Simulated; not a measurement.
Results of a calculation; reference values are marked as such.
Bh4+, 103 electrons, occupied as [Rn] 5f14 6d3. Level of theory: non-relativistic Kohn-Sham, TPSS, spin-polarised, spherical densities, point nucleus; open shells are filled with parallel spins first (spin-orbit coupling, left out, can overturn this in heavy ions); meta-GGA in the generalised Kohn-Sham scheme; relativity is left out, which matters for an element this heavy (a radial shooting solver on a logarithmic mesh with Libxc functionals).

Normalised radial functions P(r) = r R(r), r in bohr:

```
   r/bohr * 5f down (the largest magnitude, 1.14, reaches the edge; | marks zero)
0.0006333                             *
0.0009912                             *
 0.001551                             *
 0.002428                             *
   0.0038                             *
 0.005948                             *
  0.00931                             *
  0.01457                             *
  0.02281                             *
   0.0357                             |*
  0.05588                             | *
  0.08746                             |      *
   0.1369                             |             *
   0.2142                             |              *
   0.3353                           * |
   0.5249   *                         |
   0.8215  *                          |
    1.286                *            |
    2.012                          *  |
     3.15                             *
     4.93                             *
```

5f down: eigenvalue -92.301 eV, 1 radial node at r = 0.321 bohr, <r> = 0.784 bohr, 90 % of the charge inside 1.19 bohr.

Time and hardware: the run behind this needed 0.26 s of wall time on one thread (processor not recorded).
